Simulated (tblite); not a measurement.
C2H5F3NSi (doublet state).
Numbering: `[CH3:1][Si@@H:2]([NH:3])[C:4]([F:5])([F:6])[F:7]` (hydrogens: H8, H9, H10 on C1; H11 on Si2; H12 on N3)

Cartesian coordinates in Å at the GFN2-xTB level; atoms count from 1:
```xyz
12
C2H5F3NSi angstrom
C     -1.5028   -0.3519    0.5755
Si    -0.2483    0.3261   -0.6854
N      0.2546    1.8981   -0.8206
C      1.4354   -0.5243    0.0088
F      2.4741   -0.3193   -0.7958
F      1.7593   -0.0724    1.2233
F      1.2689   -1.8494    0.1143
H     -1.5036   -1.4391    0.5997
H     -2.5043   -0.0224    0.3151
H     -1.2862    0.0050    1.5800
H     -0.3539   -0.2877   -2.0033
H      0.2081    2.6365   -0.1376
```

Computed with GFN2-xTB (tblite): harmonic, unscaled wavenumbers at the GFN2-xTB geometry, gas phase. The method is semi-empirical: single wavenumbers can be off by several per cent or more. Modes of hydrogen on silicon can be 10 to 20 % off. One conformer, not necessarily the lowest. Open shells enter through the occupations alone, without spin polarisation, and single modes of such species can be off by tens of per cent.

Harmonic wavenumbers (cm⁻¹): 38.4, 95.5, 114.2, 132.5, 152.7, 195.8, 226.8, 251.5, 335.7, 461.3, 463.8, 586.6, 606.5, 639.4, 653.7, 706.8, 800.5, 825.3, 1026.7, 1070.6, 1098.2, 1104.5, 1336.8, 1460.8, 1468.0, 2311.6, 3026.7, 3029.3, 3049.1, 3461.0.

A = 2803, B = 1797, C = 1446 MHz; mass 128.014 u (most abundant isotopes); point group C1, symmetry number 1; spin multiplicity 2.

Problem. Zero-point energy?

Solution. Half the sum of the wavenumbers: 15365 cm⁻¹ = 183.81 kJ/mol.

Problem. Give the ideal-gas entropy at 500 K and 1 bar in the rigid-rotor, harmonic-oscillator model (classical rotation).

Solution. Translation 180.12, rotation 124.36, vibration 189.63, spin (R ln 2) 5.76: S = 499.9 J/(mol K).

Problem. And Cp and H(500 K) − H(0)?

Solution. Cp = 186.87 J/(mol K), of which vibrations give 153.61 (their classical limit is 30 R = 249.4); H(500 K) − H(0) = 62.43 kJ/mol without the zero-point energy, 45.80 from vibrations.

Problem. How do the functions run with temperature in this model?

Solution. 
| T (K) | S (J/(mol K)) | Cp (J/(mol K)) | H − H(0) (kJ/mol) | G − H(0) (kJ/mol) | ln q(vib) |
| --- | --- | --- | --- | --- | --- |
| 50 | 246.9 | 55.7 | 2.10 | -10.25 | 0.55 |
| 100 | 293.9 | 81.1 | 5.56 | -23.83 | 1.78 |
| 298.15 | 413.8 | 145.9 | 28.47 | -94.90 | 7.04 |
| 373.15 | 448.5 | 163.8 | 40.10 | -127.26 | 8.88 |
| 750 | 581.6 | 215.7 | 113.08 | -323.14 | 16.88 |
| 1000 | 646.3 | 233.6 | 169.39 | -476.90 | 21.27 |

q(vib) and H(0) count from the zero-point level.

Problem. Which modes carry the vibrational entropy at 500 K?

Solution. 38.4 cm⁻¹: 26.63; 95.5 cm⁻¹: 19.08; 114.2 cm⁻¹: 17.60; 132.5 cm⁻¹: 16.38; 152.7 cm⁻¹: 15.22; 195.8 cm⁻¹: 13.19 J/(mol K); the other 24 give 81.52 together.

Hindered rotation and anharmonicity are outside this model. Other conformers, if any are populated, would add a mixing term that is left out. The structure is chiral; the term R ln 2 for an equal mix with its mirror image is left out.

The GFN2-xTB harmonic vibrations run behind this (12 atoms in its input) took 0.36 s (wall time) on one thread of Arm Neoverse V1, with a peak memory of 0.16 GiB. The host was shared, so the time is rough.
